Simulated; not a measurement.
Os2+, 74 electrons, occupied as [Xe] 4f14 5d4 6p2 (not the ground configuration). Method: Dirac Kohn-Sham, LDA (Slater exchange, Perdew-Wang correlation), spin-unpolarised, spherical densities, finite nucleus; open shells fill j = l - 1/2 first; Fermi nuclear charge, rms radius 5.4126 fm; computed with a radial shooting solver on a logarithmic mesh with Libxc functionals.

X-ray form factor f0, the Fourier transform of the density (f0(0) = 74):

| sin(theta)/lambda (1/angstrom) | f0 (electrons) |
|---|---|
| 0.05 | 73.069 |
| 0.1 | 70.624 |
| 0.15 | 67.385 |
| 0.2 | 63.908 |
| 0.25 | 60.441 |
| 0.3 | 57.061 |
| 0.4 | 50.710 |
| 0.5 | 45.104 |
| 0.6 | 40.295 |
| 0.8 | 32.591 |
| 1 | 26.731 |
| 1.25 | 21.468 |
| 1.5 | 18.058 |
| 2 | 14.233 |

The calculation behind this needed 0.22 s of wall time on one thread (processor not recorded).
